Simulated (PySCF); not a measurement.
# How the electrostatic solvation energy scales with the dielectric constant

System: H$_{6}$OSeSi$_{2}$ (SMILES [SiH3]O[Se][SiH3]), singlet, at a GFN2-xTB geometry. Level: B3LYP/6-31G (PySCF). Sums are taken with unrounded values, so a last digit can differ.

IEF-PCM at a fixed geometry gives E(solvent) - E(gas) = -3.50 kcal/mol in water (ε = 78.3553). Other solvents: acetonitrile (ε = 35.688), dichloromethane (ε = 8.93), tetrahydrofuran (ε = 7.4257), toluene (ε = 2.3741).

### Question
Estimate the other solvents by scaling with f(ε) = (ε - 1)/(2ε + 1) (Onsager, for a dipole).

### Answer
f = 0.4905 for water; each estimate is -3.50 × f(ε)/0.4905.
| solvent | f(ε) | estimate (kcal/mol) | IEF-PCM run (kcal/mol) |
|---|---|---|---|
| acetonitrile | 0.4793 | -3.42 | -3.40 |
| dichloromethane | 0.4205 | -3.00 | -2.89 |
| tetrahydrofuran | 0.4054 | -2.89 | -2.77 |
| toluene | 0.2390 | -1.71 | -1.51 |
The scaling leaves out higher multipoles, the cavity's shape and the solute's polarisation. Cavity and dispersion terms are in neither column.
